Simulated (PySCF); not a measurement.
PySCF input:

```python
from pyscf import gto, scf, mp, cc as ccmod

mol = gto.M(
    atom='''
    Si    0.00714127    1.04995696    0.80957954
    H    -0.41840924    1.86076314   -0.40814884
    Si    0.01975272   -0.90056355   -0.58375403
    H     0.97687736   -0.69981080   -1.70695297
    H    -1.33626862   -1.10126450   -1.16589692
    H     0.40128468   -2.15119550    0.11944169
    ''',
    basis='cc-pvdz',
    charge=0,
    spin=0,
    verbose=4,
)

mf = scf.RHF(mol)
mf.conv_tol = 1e-10
mf.max_cycle = 100
mf.kernel()
mp2 = mp.MP2(mf, frozen=10).run()
cc = ccmod.CCSD(mf, frozen=10)
cc.max_cycle = 100
cc.kernel()
et = cc.ccsd_t()
print(f'E(CCSD(T)) = {cc.e_tot + et:.9f}')
```

### Question
What final total energy does it print?

### Answer
-580.35745 Eh (CCSD(T)/cc-pVDZ).
